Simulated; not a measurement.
The numbers below are computed, except where a source is named.
All-electron atom: the hassium ion Hs0.1+ in [Kr] 4d10 4f14 5s1.9 5p6 5d10 5f14 6s2 6p6 6d6 7s2 (fractional occupations, a model configuration). Level of theory: Dirac Kohn-Sham, BLYP, spin-unpolarised, spherical densities, finite nucleus; open shells fill j = l - 1/2 first; Fermi nuclear charge, rms radius 5.97 fm (estimated from 0.836 A^(1/3) + 0.57 fm) (a radial shooting solver on a logarithmic mesh with Libxc functionals).

Normalised radial functions P(r) = r R(r) (large component), r in bohr:

r	6p1/2	5f5/2	6d5/2
0.001393	0.0434	0.0000	0.0000
0.001635	0.0492	0.0000	0.0000
0.001903	0.0556	0.0000	0.0001
0.002233	0.0632	0.0000	0.0001
0.002621	0.0721	0.0000	0.0001
0.003051	0.0816	0.0000	0.0002
0.003581	0.0931	0.0000	0.0004
0.004168	0.1055	0.0000	0.0005
0.004892	0.1202	0.0000	0.0008
0.00574	0.1365	0.0001	0.0013
0.006683	0.1534	0.0001	0.0019
0.007842	0.1722	0.0002	0.0030
0.00913	0.1905	0.0004	0.0044
0.01071	0.2090	0.0007	0.0066
0.01257	0.2251	0.0012	0.0099
0.01464	0.2357	0.0020	0.0142
0.01718	0.2390	0.0034	0.0207
0.02	0.2312	0.0055	0.0291
0.02347	0.2074	0.0093	0.0409
0.02754	0.1637	0.0154	0.0562
0.03206	0.1018	0.0245	0.0743
0.03762	0.0159	0.0395	0.0967
0.0438	-0.0803	0.0609	0.1199
0.05139	-0.1851	0.0942	0.1436
0.06031	-0.2741	0.1417	0.1622
0.07021	-0.3211	0.2030	0.1693
0.0824	-0.3071	0.2862	0.1587
0.09669	-0.2123	0.3867	0.1231
0.1126	-0.0515	0.4916	0.0637
0.1321	0.1596	0.5975	-0.0214
0.1538	0.3431	0.6729	-0.1109
0.1805	0.4436	0.6973	-0.1914
0.2118	0.3867	0.6358	-0.2296
0.2465	0.1747	0.4781	-0.2051
0.2893	-0.1567	0.2057	-0.1085
0.3368	-0.4618	-0.1319	0.0342
0.3953	-0.6319	-0.5208	0.1964
0.4638	-0.5474	-0.8761	0.3150
0.54	-0.2292	-1.1209	0.3415
0.6337	0.2548	-1.2395	0.2574
0.7377	0.7083	-1.2159	0.0847
0.8657	1.0381	-1.0766	-0.1525
1.016	1.1460	-0.8685	-0.3922
1.183	1.0565	-0.6527	-0.5784
1.388	0.8334	-0.4442	-0.7026
1.616	0.5830	-0.2840	-0.7454
1.896	0.3491	-0.1623	-0.7210
2.225	0.1810	-0.0840	-0.6450
2.59	0.0840	-0.0407	-0.5452
3.04	0.0317	-0.0168	-0.4300
3.539	0.0105	-0.0064	-0.3244
4.153	0.0027	-0.0020	-0.2268
4.873	0.0005	-0.0005	-0.1480
5.673	0.0001	-0.0001	-0.0916
6.658	0.0000	0.0000	-0.0504
7.751	0.0000	0.0000	-0.0259
9.096	0.0000	0.0000	-0.0114

6p1/2: eigenvalue -71.797 eV, 4 radial nodes at r = 0.0386, 0.117, 0.269, 0.584 bohr, <r> = 1.11 bohr, 90 % of the charge inside 1.59 bohr. 5f5/2: eigenvalue -45.546 eV, 1 radial node at r = 0.318 bohr, <r> = 0.792 bohr, 90 % of the charge inside 1.21 bohr. 6d5/2: eigenvalue -4.915 eV, 3 radial nodes at r = 0.127, 0.326, 0.783 bohr, <r> = 2.19 bohr, 90 % of the charge inside 3.44 bohr.

Run time: the run behind this took 0.2 s (wall time) on one thread (processor not recorded).
